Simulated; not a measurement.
Relaxation of C$_{2}$H$_{3}$BF (7 atoms, charge 0, multiplicity 2), to a largest force component of 0.02 eV/Å in at most 50 steps.

The calculation used UKS B3LYP-D4/def2-SVP.

```xyz
7
Properties=species:S:1:pos:R:3:forces:R:3
C -0.565 0.772 -0.457 1.38 -0.92 -1.42
B 0.260 -0.352 0.210 -0.72 -0.11 -0.71
C 0.974 -1.331 0.786 0.85 -2.01 0.73
F 1.673 -2.283 1.352 -0.90 1.62 -0.68
H -1.046 0.430 -1.373 -1.11 -0.19 -0.06
H 0.385 0.676 0.755 0.79 0.87 1.86
H 0.057 1.627 -0.720 -0.29 0.74 0.28
```

Where does it end, and by what steps?

It converged. After 29 steps the energy has fallen by 3.728 eV; H6 moved furthest, 1.89 Å. Parted: B2–H6 (1.17 → 2.29 Å). Joined: C3–H6 (2.09 → 1.10 Å).

```csv
step,energy less start (eV),largest force component (eV/Å),accepted
0,0.0000,2.010,yes
2,-0.9977,1.764,yes
4,-1.5999,0.915,yes
6,-1.9696,0.983,yes
8,-2.3642,1.430,yes
10,-2.9526,1.459,yes
12,-3.4951,0.878,yes
14,-3.4837,2.300,no
16,-3.7129,0.781,yes
18,-3.6934,0.262,no
20,-3.7191,0.398,no
22,-3.7273,0.135,yes
24,-3.7275,0.074,yes
26,-3.7281,0.040,yes
28,-3.7278,0.062,no
29,-3.7281,0.016,yes
```

```xyz
7
Properties=species:S:1:pos:R:3
C -0.468 0.708 -0.928
B 0.221 -0.039 0.040
C 0.926 -0.776 1.102
F 1.464 -1.980 0.894
H -1.352 0.327 -1.450
H 1.101 -0.417 2.124
H -0.155 1.715 -1.228
```

Time of the run: 58 s on 2 threads of Intel(R) Xeon(R) Platinum 8259CL CPU @ 2.50GHz (Skylake/Cascade Lake) (shared host), peak memory 0.18 GiB.
